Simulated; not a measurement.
Reactions of `COB(C)[SiH3]`.

Gas-phase electronic energies from the program, PBE0-D4/def2-TZVP geometries. CCSD(T)/CBS is the MP2 limit (def2-TZVPP, def2-QZVPP) plus CCSD(T) − MP2 in def2-TZVPP, frozen cores. This one scheme is used for every species. DFT in def2-TZVPP. Open shells (•) are unrestricted, without spin–orbit coupling. Elements past krypton have def2 core potentials. For Br, Mo, W outer-core shells are correlated without core-valence functions, which leaves a few kJ/mol of doubt a bond. Scalar relativity is left out up to krypton. Each species was taken in one conformer, which may not be the lowest.

| reaction | B2PLYP (kcal/mol) | MP2/CBS(def2) (kcal/mol) | ωB97X-V (kcal/mol) | PBE-D4 (kcal/mol) |
| --- | --- | --- | --- | --- |
| `COB(C)[SiH3]` + `[NH2][W]([OH])(=[S])=[S]` → `C[O][W]([NH2])(=[S])=[S]` + `COB[SiH3]` | 19.5 | 22.0 | 20.3 | 21.5 |
| `COB(C)[SiH3]` + `[O]=[Mo]([OH])([F])=[S]` → `C[O][Mo](=[O])([F])=[S]` + `CB(O)[SiH3]` | -4.6 | -5.2 | -3.7 | -3.7 |
| `COB(C)[SiH3]` + `[AlH3]` → `CO[B]([AlH2])[SiH3]` + CH₄ | 8.1 | 9.4 | 8.8 | 5.4 |
| `COB(C)[SiH3]` → `C[B]OC`• + `[SiH3]`• | 81.3 | 86.5 | 87.4 | 82.9 |
| `COB(C)[SiH3]` + `O[SiH](F)[SiH3]` → `F[SiH]([SiH3])O[SiH3]` + `CBOC` | -32.0 | -32.5 | -30.0 | -24.6 |
| `COB(C)[SiH3]` + `B1CN1` → `CN1BC1` + `COB[SiH3]` | 12.8 | 14.4 | 13.7 | 14.1 |
| `COB(C)[SiH3]` + HBr → `CB([SiH3])Br` + CH₃OH | 12.6 | 9.9 | 12.8 | 12.2 |
| `COB(C)[SiH3]` + HCl → `COB([SiH3])Cl` + CH₄ | -25.2 | -25.6 | -24.0 | -23.8 |
| `COB(C)[SiH3]` + `OB(Cl)Cl` → `[SiH3]OB(Cl)Cl` + `CBOC` | -28.5 | -29.3 | -26.5 | -21.0 |
| `COB(C)[SiH3]` + CH₃NH₂ → `CNB(C)[SiH3]` + CH₃OH | -0.7 | -2.0 | -0.5 | -1.7 |

(1) Give the CCSD(T)/CBS values in the same order. (Estimate.)

Largest T1 diagnostic: 0.025, for `[O]=[Mo]([OH])([F])=[S]`.

Results:

(1) The program gave: 21.3, -4.3, 8.0, 86.2, -30.8, 14.2, 11.3, -24.1, -27.4, -1.3 kcal/mol.

Wall times of runs on species here (2 to 15 atoms): PBE-D4/def2-TZVPP single point (26 runs), 0.25 to 3.7 s each on 2 to 8 threads; CCSD(T)/def2-TZVPP single point (26 runs), 0.25 s to 17 min each on 2 to 8 threads, plus one NVIDIA H100 GPU for one of the runs. They ran on various AMD EPYC, Arm Neoverse and Intel Xeon processors (where recorded). Some hosts and some GPUs were shared with other jobs. The program was a development build.
